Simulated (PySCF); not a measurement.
Basis-set dependence of population analyses: `C#CC[SiH3]`

Species: C₃H₆Si.
Bonds: C1–C2 (triple), C2–C3, C3–Si4. Hydrogens: H5 on C1; H6, H7 on C3; H8, H9, H10 on Si4.

PBE0 throughout (PySCF), one geometry, spherical d and f functions. Geometry: PBE0-D3(BJ)/def2-SVP; no solvent, vibrations or thermal averaging. Atoms taken as equivalent share a column and are averaged.

Mulliken charges (e):

```tsv
basis	functions	C1	C2	C3	Si4	H5	H6/H7	H8/H9/H10
STO-3G	30	-0.157	-0.051	-0.316	+0.557	+0.113	+0.096	-0.112
6-31G	52	-0.450	+0.172	-0.728	+0.567	+0.272	+0.230	-0.097
pcSseg-0	52	-0.313	-0.065	-0.941	+0.575	+0.274	+0.301	-0.044
6-31G*	72	-0.485	+0.284	-0.697	+0.390	+0.232	+0.227	-0.059
cc-pVDZ	90	-0.413	+0.262	-0.179	+0.260	+0.005	+0.092	-0.040
def2-SVP	90	-0.424	+0.235	-0.255	+0.383	+0.042	+0.102	-0.062
aug-cc-pVDZ	150	+1.075	-0.425	-0.040	-0.422	-0.639	-0.121	+0.231
6-311+G(2d,p)	152	-0.821	+0.980	-0.892	+0.373	+0.157	+0.186	-0.056
def2-TZVP	166	-0.189	-0.005	-0.416	+0.172	+0.174	+0.157	-0.017
cc-pVTZ	208	-0.206	-0.018	-0.271	+0.178	+0.149	+0.119	-0.023
IGLO-III	209	-0.201	-0.051	-0.422	+0.703	+0.148	+0.153	-0.161
```

IAO charges (e):

| basis | functions | C1 | C2 | C3 | Si4 | H5 | H6/H7 | H8/H9/H10 |
| --- | --- | --- | --- | --- | --- | --- | --- | --- |
| STO-3G | 30 | -0.186 | -0.044 | -0.524 | +0.661 | +0.156 | +0.151 | -0.121 |
| 6-31G | 52 | -0.256 | -0.023 | -0.530 | +0.472 | +0.198 | +0.181 | -0.074 |
| pcSseg-0 | 52 | -0.242 | -0.026 | -0.543 | +0.462 | +0.190 | +0.182 | -0.068 |
| 6-31G* | 72 | -0.250 | -0.026 | -0.543 | +0.602 | +0.194 | +0.174 | -0.108 |
| cc-pVDZ | 90 | -0.258 | -0.026 | -0.542 | +0.597 | +0.198 | +0.176 | -0.107 |
| def2-SVP | 90 | -0.250 | -0.024 | -0.542 | +0.617 | +0.191 | +0.173 | -0.112 |
| aug-cc-pVDZ | 150 | -0.271 | -0.025 | -0.545 | +0.599 | +0.203 | +0.179 | -0.106 |
| 6-311+G(2d,p) | 152 | -0.270 | -0.024 | -0.557 | +0.631 | +0.203 | +0.180 | -0.114 |
| def2-TZVP | 166 | -0.270 | -0.024 | -0.559 | +0.640 | +0.203 | +0.180 | -0.117 |
| cc-pVTZ | 208 | -0.269 | -0.025 | -0.556 | +0.625 | +0.203 | +0.180 | -0.113 |
| IGLO-III | 209 | -0.271 | -0.024 | -0.559 | +0.639 | +0.204 | +0.180 | -0.116 |

**Question.** Which scheme is steadiest as the basis changes?

**Answer.** Largest range over the bases for any column: IAO 0.20 e, Mulliken 1.90 e. IAO charges move least and Mulliken charges most, counted in e. Without the minimal STO-3G basis the ranges are IAO 0.18, Mulliken 1.90 e.

**Question.** How much do the charges still move between the two largest bases, cc-pVTZ and IGLO-III?

**Answer.** At most, over all atoms: Mulliken 0.525 e, IAO 0.014 e.

**Question.** What do the same runs give for the total energy, the frontier levels and the dipole moment?

**Answer.** 
| basis | energy (Eh) | HOMO (eV) | LUMO (eV) | μ (D) |
| --- | --- | --- | --- | --- |
| STO-3G | -402.3120 | -5.36 | 5.25 | 0.81 |
| 6-31G | -406.9907 | -7.25 | 1.03 | 0.64 |
| pcSseg-0 | -406.4666 | -7.59 | 0.96 | 0.56 |
| 6-31G* | -407.0448 | -7.16 | 0.94 | 0.64 |
| cc-pVDZ | -407.0721 | -7.32 | 0.94 | 0.64 |
| def2-SVP | -406.8941 | -7.41 | 0.95 | 0.63 |
| aug-cc-pVDZ | -407.0786 | -7.46 | -0.17 | 0.71 |
| 6-311+G(2d,p) | -407.1124 | -7.48 | -0.04 | 0.71 |
| def2-TZVP | -407.1224 | -7.46 | 0.46 | 0.70 |
| cc-pVTZ | -407.1221 | -7.44 | 0.58 | 0.69 |
| IGLO-III | -407.1258 | -7.48 | 0.40 | 0.72 |

The dipole is fixed by the density alone, so its range of 0.25 D shows that the density itself changes with the basis, not only its division among atoms.

Time and hardware: 11 timed runs behind this (inputs of 10 atoms) took 2.1 to 15 s of wall time each (median 6 s), on one thread of Arm Neoverse N1 or Arm Neoverse V2. Among them: PBE0/pcSseg-0 NMR shielding, 2.1 s; PBE0/STO-3G NMR shielding, 3.4 s; PBE0/cc-pVDZ NMR shielding, 3.9 s; PBE0/6-311+G(2d,p) NMR shielding, 8.4 s; PBE0/def2-TZVP NMR shielding, 11 s; PBE0/cc-pVTZ NMR shielding, 15 s. Each time covers all that its run computed. The hosts were shared, so the times are rough.
